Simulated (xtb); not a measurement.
xtb input:

```bash
xtb mol.xyz --gfn 2 --sp --chrg 1 --uhf 0
```
mol.xyz:
```
14

C     -2.24245332    -0.27556551    -0.98701993
C     -0.88306601    -0.61306392    -0.44382245
C     -0.72121566    -0.45947449     1.06229151
O      0.69601426    -0.14815279     1.27486916
C      1.29794625     0.39176213     0.28319731
O      2.33041862     0.82906681     0.00720797
O      0.13578302     0.39878954    -0.86528207
H     -2.54146867     0.73347033    -0.70506826
H     -2.27074235    -0.37546715    -2.07142720
H     -2.96520325    -0.98310138    -0.57428177
H     -0.51399987    -1.58061472    -0.78483563
H     -0.92376563    -1.37342609     1.61122279
H     -1.29436916     0.37336504     1.46547206
H      0.50455397     0.30619616    -1.76332129
```

What final total energy does it print?

-23.86602 Eh (GFN2-xTB).
